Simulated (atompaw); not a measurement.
Building the PAW (atompaw) potential for Lu (PBEsol, scalar-relativistic).

| Property | Result |
| --- | --- |
| Element | lutetium (Lu) |
| Generator | atompaw 4.2.0.5 |
| Type | PAW |
| Functional | PBEsol |
| Relativity | scalar-relativistic |
| Frozen core | [Kr] 4d10 |
| Valence charge | 25 |
| Reference configuration | 4f14 5s2 5p6 5d1 6s1 6p1 |
| Partial waves | 5s (bound): rc 1.55 bohr; 6s (bound): rc 2.30 bohr; 5p (bound): rc 2.20 bohr; 6p (bound): rc 2.15 bohr; 5d (bound): rc 3.00 bohr; 5d channel at 1 Ry: rc 3.00 bohr; 4f (bound): rc 1.25 bohr; 4f channel at -0.45 Ry: rc 1.25 bohr |
| Local potential | troulliermartins scheme with l = 4 at -0.5 Ry, radius 2.20 bohr |
| Core correction | smooth core density matched at 2.85 bohr |
| Augmentation charge | gaussian compensation charge, radius 2.35 bohr; PAW radius 3.00 bohr; waves and projectors: custom rrkj gramschmidtortho |

All-electron outer shells of the reference configuration (PBEsol, scalar-relativistic, ld1.x):

```json
{"shell": "4p", "level (eV)": "-359.28", "outermost node (bohr)": "0.25", "outermost maximum (bohr)": "0.47"}
{"shell": "4d", "level (eV)": "-193.23", "outermost node (bohr)": "0.23", "outermost maximum (bohr)": "0.48"}
{"shell": "5s", "level (eV)": "-62.57", "outermost node (bohr)": "0.57", "outermost maximum (bohr)": "1.04"}
{"shell": "5p", "level (eV)": "-33.15", "outermost node (bohr)": "0.61", "outermost maximum (bohr)": "1.19"}
{"shell": "4f", "level (eV)": "-11.12", "outermost node (bohr)": "–", "outermost maximum (bohr)": "0.47"}
{"shell": "6s", "level (eV)": "-5.52", "outermost node (bohr)": "1.41", "outermost maximum (bohr)": "3.00"}
{"shell": "5d", "level (eV)": "-2.87", "outermost node (bohr)": "0.68", "outermost maximum (bohr)": "1.80"}
{"shell": "6p", "level (eV)": "-1.98", "outermost node (bohr)": "1.72", "outermost maximum (bohr)": "4.21"}
```

**Question.** Does the generator finish with these settings?

**Answer.** No. atompaw 4.2.0.5 stopped with "atompaw: The overlap operator has at least one negative eigenvalue!": the overlap operator built from these waves and projectors is not positive definite.

Cost: the atompaw run behind this lasted 21 s of wall time on one thread (processor not recorded).
